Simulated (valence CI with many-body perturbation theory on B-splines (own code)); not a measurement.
**E1 line list for No⁸⁷⁺**

Level of theory: relativistic CI+MBPT: five valence electrons over a frozen Dirac-Fock core [Ne], a basis of 11 s, 11 p, 10 d, 8 f, 5 g, 2 h functions for each j, with the one-electron correlation potential Σ1, the two-electron term Σ2, the three-electron term Σ3, Breit, model QED; selected CI, second order for the rest, scaled by the run's own slope (own B-spline code, finite nucleus).

No measured spectrum was set against this ion. As an estimate, large intervals hold to a few tenths of a per cent, small ones and those within an open d or f shell to about a per cent. Among the levels kept, up to 3500 cm⁻¹ of a level comes from second order outside the variational space, and about a tenth of that is noise between levels of different J, which matters for small intervals.

Lines 51 to 100 of 596 in falling wavelength, among levels below 4784.1 eV, chosen from the strongest by gf and those to the six lowest levels. Wavelengths and rates use the calculated energies. Electric multipoles are in the length gauge, E1 and E2 with the static RPA response of the core. Weak lines are less certain than strong ones. Lines between different terms over intervals too small for the method are left out, as are lines whose strength nearly cancels. The highest levels of a list are the least certain.

Levels are named by their leading jj configuration (3d3/2^4 stands for four electrons in 3d with j = 3/2), which in mixed levels can hold well under half, so a name can repeat and another be missing. Letters in brackets count levels of one name in rising energy.

```csv
λ vac (Å),Upper,Lower,A (s⁻¹),S (a.u.)
37.30,(3s 3p1/2 3p3/2^2 3d3/2) J=3/2 [b],(3s 3p1/2 3p3/2^3) J=5/2,9.96e+10,1.02e-02
37.25,(3s 3p1/2^2 3d5/2^2) J=7/2,(3s^2 3p1/2 3d5/2^2) J=7/2,3.91e+10,7.98e-03
37.24,(3s 3p1/2 3p3/2^2 3d5/2) J=7/2 [c],(3s^2 3p3/2^2 3d5/2) J=9/2,6.82e+10,1.39e-02
37.14,(3p1/2^2 3p3/2^2 3d3/2) J=5/2,(3s 3p1/2 3p3/2^2 3d3/2) J=7/2 [b],6.95e+10,1.05e-02
36.87,(3s 3p1/2^2 3d3/2 3d5/2) J=5/2 [b],(3s^2 3p1/2 3d3/2 3d5/2) J=7/2 [a],4.65e+10,6.90e-03
36.75,(3s 3p1/2^2 3d3/2^2) J=5/2,(3s 3p1/2^2 3p3/2 3d3/2) J=3/2 [b],5.15e+10,7.56e-03
36.69,(3s^2 3p1/2 3p3/2 3d3/2) J=3/2 [b],(3s^2 3p1/2 3p3/2^2) J=5/2,8.14e+10,7.94e-03
36.64,(3s 3p1/2^2 3d3/2 3d5/2) J=3/2 [b],(3s^2 3p1/2 3d3/2 3d5/2) J=5/2 [b],7.38e+10,7.17e-03
36.59,(3s 3p1/2^2 3p3/2 3d5/2) J=7/2 [b],(3s^2 3p1/2 3p3/2 3d5/2) J=9/2,9.01e+10,1.74e-02
36.56,(3s 3p1/2 3p3/2^2 3d5/2) J=5/2 [c],(3s^2 3p3/2^2 3d5/2) J=7/2,6.11e+10,8.85e-03
36.53,(3s 3p1/2 3p3/2^2 3d3/2) J=5/2 [e],(3s^2 3p3/2^2 3d3/2) J=7/2,8.77e+10,1.27e-02
36.21,(3s^2 3p1/2 3p3/2 3d3/2) J=5/2 [a],(3s^2 3p1/2 3p3/2^2) J=3/2,1.60e+09,2.25e-04
36.17,(3s 3p1/2^2 3p3/2^2) J=1/2,(3s^2 3p1/2 3p3/2^2) J=3/2,2.34e+08,1.10e-05
36.16,(3s 3p1/2 3p3/2 3d3/2^2) J=5/2 [e],(3s^2 3p3/2 3d3/2^2) J=7/2,7.78e+10,1.09e-02
36.09,(3s^2 3p1/2 3p3/2 3d3/2) J=7/2,(3s^2 3p1/2 3p3/2^2) J=5/2,6.10e+09,1.13e-03
35.72,(3p1/2^2 3p3/2^2 3d3/2) J=1/2,(3s 3p1/2 3p3/2^2 3d3/2) J=3/2 [b],1.49e+11,6.68e-03
35.65,(3p1/2^2 3p3/2^2 3d3/2) J=7/2,(3s 3p1/2 3p3/2^2 3d3/2) J=9/2,1.67e+11,2.99e-02
35.49,(3s^2 3p1/2^2 3d3/2) J=3/2,(3s^2 3p1/2^2 3p3/2) J=3/2,2.78e+10,2.45e-03
35.33,(3s^2 3p1/2 3p3/2 3d3/2) J=1/2 [a],(3s^2 3p1/2 3p3/2^2) J=3/2,1.44e+10,6.26e-04
35.08,(3s^2 3p1/2 3p3/2 3d3/2) J=3/2 [b],(3s^2 3p1/2 3p3/2^2) J=3/2,6.11e+08,5.21e-05
34.79,(3s 3p1/2^2 3p3/2 3d5/2) J=7/2 [b],(3s^2 3p1/2 3p3/2 3d5/2) J=7/2 [a],4.05e+10,6.74e-03
32.73,(3p1/2^2 3p3/2^2 3d3/2) J=5/2,(3s 3p1/2 3p3/2^2 3d3/2) J=7/2 [a],7.88e+10,8.18e-03
31.51,(3s^2 3p1/2 3p3/2 3d3/2) J=1/2 [b],(3s^2 3p1/2 3p3/2^2) J=1/2,8.58e+09,2.65e-04
31.42,(3s^2 3p1/2 3p3/2 3d3/2) J=5/2 [b],(3s^2 3p1/2 3p3/2^2) J=5/2,8.13e+09,7.46e-04
30.94,(3s^2 3p1/2 3p3/2 3d3/2) J=3/2 [c],(3s^2 3p1/2 3p3/2^2) J=1/2,3.55e+09,2.07e-04
30.23,(3s^2 3p1/2 3p3/2 3d3/2) J=5/2 [b],(3s^2 3p1/2 3p3/2^2) J=3/2,1.74e+09,1.42e-04
29.18,(3s^2 3p1/2 3p3/2 3d3/2) J=3/2 [c],(3s^2 3p1/2 3p3/2^2) J=5/2,1.73e+10,8.48e-04
28.62,(3s^2 3p1/2 3p3/2 3d3/2) J=1/2 [b],(3s^2 3p1/2 3p3/2^2) J=3/2,1.92e+10,4.44e-04
28.15,(3s^2 3p1/2 3p3/2 3d3/2) J=3/2 [c],(3s^2 3p1/2 3p3/2^2) J=3/2,2.12e+09,9.33e-05
19.63,(3s 3p1/2^2 3d5/2^2) J=7/2,(3s^2 3p1/2 3d3/2 3d5/2) J=5/2 [c],3.51e+11,1.05e-02
18.23,(3s^2 3p1/2 3p3/2 3d5/2) J=3/2 [a],(3s^2 3p1/2 3p3/2^2) J=1/2,1.03e+10,1.24e-04
18.17,(3s 3p1/2^2 3d5/2^2) J=9/2,(3s^2 3p1/2 3d3/2 3d5/2) J=7/2 [a],1.42e+11,4.21e-03
18.15,(3s^2 3p1/2 3p3/2 3d5/2) J=7/2 [a],(3s^2 3p1/2 3p3/2^2) J=5/2,5.35e+09,1.26e-04
18.03,(3s 3p1/2^2 3d3/2 3d5/2) J=7/2 [b],(3s 3p1/2^2 3p3/2 3d3/2) J=5/2 [b],7.83e+11,1.81e-02
17.78,(3s 3p1/2^2 3d5/2^2) J=5/2,(3s 3p1/2^2 3p3/2 3d5/2) J=3/2 [b],4.68e+11,7.80e-03
17.76,(3s^2 3p3/2^2 3d5/2) J=1/2,(3s^2 3p3/2^3) J=3/2,7.55e+11,4.17e-03
17.74,(3s 3p1/2^2 3d5/2^2) J=9/2,(3s 3p1/2^2 3p3/2 3d5/2) J=7/2 [b],3.43e+11,9.43e-03
17.72,(3s^2 3p1/2 3d5/2^2) J=3/2,(3s^2 3p1/2 3p3/2 3d5/2) J=1/2,8.12e+11,8.92e-03
17.60,(3s 3p1/2^2 3d5/2^2) J=7/2,(3s^2 3p1/2 3d3/2 3d5/2) J=5/2 [b],9.34e+11,2.01e-02
17.60,(3s^2 3p1/2 3p3/2 3d5/2) J=3/2 [a],(3s^2 3p1/2 3p3/2^2) J=5/2,1.25e+11,1.34e-03
17.57,(3s 3p1/2 3p3/2^2 3d5/2) J=7/2 [b],(3s 3p1/2 3p3/2^3) J=5/2,1.55e+11,3.32e-03
17.56,(3s^2 3p1/2 3d5/2^2) J=9/2,(3s^2 3p1/2 3p3/2 3d5/2) J=7/2 [b],2.32e+12,6.19e-02
17.55,(3s^2 3p1/2 3d5/2^2) J=7/2,(3s^2 3p1/2 3p3/2 3d5/2) J=5/2 [b],2.44e+12,5.21e-02
17.55,(3s^2 3p1/2 3d5/2^2) J=5/2,(3s^2 3p1/2 3p3/2 3d5/2) J=3/2 [b],9.22e+11,1.47e-02
17.55,(3s^2 3p3/2 3d3/2 3d5/2) J=3/2 [a],(3s^2 3p3/2^2 3d3/2) J=1/2,4.75e+11,5.07e-03
17.54,(3s 3p1/2 3p3/2^2 3d5/2) J=1/2 [a],(3s 3p1/2 3p3/2^3) J=3/2 [a],6.62e+11,3.53e-03
17.48,(3s^2 3p3/2 3d3/2 3d5/2) J=9/2 [a],(3s^2 3p3/2^2 3d3/2) J=7/2,3.16e+11,8.33e-03
17.47,(3s^2 3p1/2 3p3/2 3d5/2) J=5/2 [a],(3s^2 3p1/2 3p3/2^2) J=5/2,7.53e+11,1.19e-02
17.40,(3s 3p1/2^2 3p3/2 3d5/2) J=3/2 [a],(3s^2 3p1/2 3p3/2 3d3/2) J=3/2 [a],4.70e+11,4.89e-03
17.40,(3s^2 3p1/2 3d3/2 3d5/2) J=7/2 [a],(3s^2 3p1/2 3p3/2 3d3/2) J=7/2,3.61e+11,7.50e-03
```

Run time: a run of the calculation behind this took 2.4 min of wall time on one thread of Arm Neoverse V1. The host was shared with other jobs, which can slow a run.
